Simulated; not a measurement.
Species: Pu3+. Configuration: [Hg] 5f5 6p5 7p1 (not the ground configuration). All-electron calculation, Dirac Kohn-Sham, BLYP, spin-unpolarised, spherical densities, finite nucleus; open shells fill j = l - 1/2 first; Fermi nuclear charge, rms radius 5.8948 fm. Program: a radial shooting solver on a logarithmic mesh with Libxc functionals.

Normalised radial functions P(r) = r R(r) (large component), r in bohr:

r	6s1/2	6p3/2	7p1/2
0.002245	0.1121	0.0058	0.0114
0.002634	0.1197	0.0077	0.0134
0.003091	0.1266	0.0102	0.0157
0.003628	0.1321	0.0134	0.0184
0.004257	0.1358	0.0175	0.0217
0.004956	0.1368	0.0226	0.0253
0.005816	0.1343	0.0292	0.0298
0.006825	0.1273	0.0375	0.0349
0.008009	0.1147	0.0478	0.0408
0.009399	0.0954	0.0602	0.0473
0.01103	0.0689	0.0748	0.0543
0.01294	0.0346	0.0915	0.0616
0.01519	-0.0068	0.1099	0.0685
0.01782	-0.0537	0.1290	0.0744
0.02075	-0.1004	0.1462	0.0781
0.02435	-0.1470	0.1608	0.0787
0.02858	-0.1841	0.1687	0.0743
0.03353	-0.2032	0.1655	0.0633
0.03935	-0.1957	0.1469	0.0446
0.04618	-0.1547	0.1092	0.0177
0.05419	-0.0785	0.0513	-0.0158
0.0636	0.0264	-0.0238	-0.0523
0.07463	0.1422	-0.1069	-0.0852
0.08688	0.2364	-0.1786	-0.1054
0.102	0.2858	-0.2259	-0.1061
0.1196	0.2549	-0.2230	-0.0795
0.1404	0.1331	-0.1562	-0.0257
0.1648	-0.0573	-0.0295	0.0451
0.1934	-0.2572	0.1282	0.1123
0.2269	-0.3848	0.2660	0.1500
0.2663	-0.3682	0.3255	0.1362
0.3125	-0.1844	0.2655	0.0652
0.3638	0.0989	0.0975	-0.0391
0.4269	0.4002	-0.1471	-0.1502
0.501	0.5693	-0.3723	-0.2158
0.5879	0.5087	-0.4810	-0.1996
0.6899	0.2124	-0.4115	-0.0949
0.8096	-0.2261	-0.1671	0.0682
0.9501	-0.6575	0.1830	0.2325
1.115	-0.9475	0.5348	0.3362
1.308	-1.0311	0.7927	0.3356
1.523	-0.9341	0.8997	0.2277
1.787	-0.7168	0.8628	0.0231
2.098	-0.4699	0.7121	-0.2249
2.462	-0.2622	0.5103	-0.4528
2.889	-0.1231	0.3166	-0.6030
3.39	-0.0476	0.1679	-0.6416
3.978	-0.0148	0.0747	-0.5712
4.668	-0.0036	0.0271	-0.4292
5.478	-0.0006	0.0078	-0.2698
6.378	-0.0001	0.0019	-0.1446
7.484	0.0000	0.0003	-0.0605
8.783	0.0000	0.0000	-0.0197
10.31	0.0000	0.0000	-0.0049
12.1	0.0000	0.0000	-0.0009

6s1/2: eigenvalue -79.112 eV, 5 radial nodes at r = 0.0148, 0.0613, 0.158, 0.346, 0.748 bohr, <r> = 1.39 bohr, 90 % of the charge inside 1.97 bohr. 6p3/2: eigenvalue -48.717 eV, 4 radial nodes at r = 0.0606, 0.170, 0.389, 0.877 bohr, <r> = 1.75 bohr, 90 % of the charge inside 2.51 bohr. 7p1/2: eigenvalue -19.781 eV, 5 radial nodes at r = 0.0504, 0.149, 0.345, 0.760, 1.82 bohr, <r> = 3.54 bohr, 90 % of the charge inside 4.99 bohr.

Cost: the run behind this took 0.19 s (wall time) on one thread (processor not recorded).
